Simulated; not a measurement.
Reactions of `[CH3][GaH][NH2]`.

Calculated with an electronic-structure code (gas phase, PBE0-D4/def2-TZVP geometries, no zero-point term in ΔE). CCSD(T)/CBS is the MP2 limit (def2-TZVPP, def2-QZVPP) plus CCSD(T) − MP2 in def2-TZVPP, frozen cores. This one scheme is used for every species. Functionals use def2-TZVPP. For Br, Ga, Se outer-core shells are correlated without core-valence functions, which leaves a few kJ/mol of doubt a bond. Scalar relativity is left out up to krypton. Each species was taken in one conformer, which may not be the lowest. Close contacts that the SMILES don't draw, and that count in the energies: Se···B 2.35 Å in `CBC[SeH]`.

```json
{"reaction": "`[CH3][GaH][NH2]` + `N=C[SiH3]` → `[CH3][GaH]/[N]=C\\[SiH3]` + NH₃", "CCSD(T)/CBS(def2) (kJ/mol)": "20"}
{"reaction": "`[CH3][GaH][NH2]` + `CBC[SeH]` → `C[BH][GaH][CH3]` + `NC[SeH]`", "CCSD(T)/CBS(def2) (kJ/mol)": "190"}
{"reaction": "`[CH3][GaH][NH2]` + HCl → `[CH3][GaH][Cl]` + NH₃", "CCSD(T)/CBS(def2) (kJ/mol)": "-80"}
{"reaction": "`[CH3][GaH][NH2]` + HBr → `[NH2][GaH][Br]` + CH₄", "CCSD(T)/CBS(def2) (kJ/mol)": "-149"}
{"reaction": "`[CH3][GaH][NH2]` + `[SH][Al]([Cl])[Cl]` → `C[S][Al]([Cl])[Cl]` + `[NH2][GaH2]`", "CCSD(T)/CBS(def2) (kJ/mol)": "55"}
{"reaction": "`[CH3][GaH][NH2]` + H₂S → `[CH3][GaH][SH]` + NH₃", "CCSD(T)/CBS(def2) (kJ/mol)": "-51"}
{"reaction": "`[CH3][GaH][NH2]` + H₂ → `[NH2][GaH2]` + CH₄", "CCSD(T)/CBS(def2) (kJ/mol)": "?"}
{"reaction": "`[CH3][GaH][NH2]` + CH₃OH → `C[O][GaH][CH3]` + NH₃", "CCSD(T)/CBS(def2) (kJ/mol)": "?"}
```

Question: Fill in the missing values. (An estimate is asked.)

Answer: Computed: `[CH3][GaH][NH2]` + H₂ → `[NH2][GaH2]` + CH₄: -30.1 kJ/mol; `[CH3][GaH][NH2]` + CH₃OH → `C[O][GaH][CH3]` + NH₃: -14.2 kJ/mol.

Largest T1 diagnostic: 0.015, for `[CH3][GaH]/[N]=C\[SiH3]`.

Wall-clock times of runs on species here (2 to 13 atoms): PBE0-D4/def2-TZVPP single point (20 runs), 0.05 to 17 s each on 2 to 4 threads, plus one NVIDIA H100 GPU for one of the runs; PBE0-D4/def2-TZVP vibrational analysis (18 runs), 0.15 s to 4.3 min each on 2 to 4 threads. They ran on various AMD EPYC and Arm Neoverse processors (where recorded). Some hosts and some GPUs were shared, and the program was a development build.
